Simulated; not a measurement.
Correlation energies from several functionals, in hartree. Species: Xe [Xe]; Og [Rn] 5f14 6d10 7s2 7p6; Eu2+ [Xe] 4f7; Bh [Rn] 5f14 6d5 7s2. Method: non-relativistic Kohn-Sham, PBE, spin-polarised, spherical densities, point nucleus; computed with a radial shooting solver on a logarithmic mesh with Libxc functionals. Every spin shell is full or empty, so the densities are truly spherical. Functionals are evaluated on that one density, not self-consistently.

PW92: Xe -5.1784; Og -12.886; Eu2+ -6.1122; Bh -11.543
PZ: Xe -5.1791; Og -12.908; Eu2+ -6.1051; Bh -11.554
Wigner: Xe -2.8816; Og -6.4050; Eu2+ -3.2200; Bh -5.7123
Chachiyo: Xe -5.1111; Og -12.761; Eu2+ -6.0302; Bh -11.424
PBE: Xe -2.9169; Og -7.8584; Eu2+ -3.4902; Bh -6.9788
PBEsol: Xe -3.2957; Og -8.7232; Eu2+ -3.9293; Bh -7.7625
LYP: Xe -2.7456; Og -6.5808; Eu2+ -3.2035; Bh -5.9078
P86: Xe -3.3082; Og -8.7845; Eu2+ -3.9385; Bh -7.8097
AM05: Xe -4.8290; Og -12.236; Eu2+ -5.7268; Bh -10.947
revTPSS: Xe -2.9544; Og -7.9072; Eu2+ -3.5257; Bh -7.0227
SCAN: Xe -2.9061; Og -7.9069; Eu2+ -3.5192; Bh -7.0509

Cost: 4 timed runs behind this took 0.15 to 0.25 s of wall time each, on one thread (processor not recorded).
